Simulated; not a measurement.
Reactions of `CCCC(C)O`.

Isolated molecules relaxed with PBE0-D4/def2-TZVP; ΔE leaves out vibrations. CCSD(T)/CBS adds triple-zeta CCSD(T) − MP2 to the extrapolated MP2 energy (def2 sets, frozen cores). This one scheme is used for every species. DFT in def2-TZVPP. Elements past krypton have def2 core potentials. For Ge, Se, Sn outer-core shells are correlated without core-valence functions, which leaves a few kJ/mol of doubt a bond. Scalar relativity is left out up to krypton. Each species was taken in one conformer, which may not be the lowest.

```csv
reaction,PBE-D4 (kJ/mol),CCSD(T)/CBS(def2) (kJ/mol)
`CCCC(C)O` + `BN(C)C` → `CBN(C)C` + `CCC(C)O`,-44,-39
`CCCC(C)O` + `[CH3][GeH2][SeH]` → `[CH3][GeH2][Se]C` + `CCCCO`,18,22
`CCCC(C)O` + NH₃ → `CC(N)O` + propane,5,13
`CCCC(C)O` + NH₃ → `CCCN` + ethanol,44,52
`CCCC(C)O` + `[OH][Sn][F]` → `C[O][Sn][F]` + `CCC(C)O`,39,46
`CCCC(C)O` + CH₃OH → `CC(O)CO` + propane,-22,-20
`CCCC(C)O` + `CO[SiH](S)Cl` → `CO[SiH](Cl)SC` + `CCCCO`,20,25
```

Largest T1 diagnostic: 0.018, for `[OH][Sn][F]`.

Wall times of runs on species here: PBE0-D4/def2-TZVP vibrational analysis (16 runs), 7.5 s to 7.1 min each. They ran on 2 to 4 threads of various AMD EPYC, Arm Neoverse and Intel Xeon processors (where recorded), plus one NVIDIA H100 GPU for 2 of the runs. Some shared hosts and GPUs; development build.
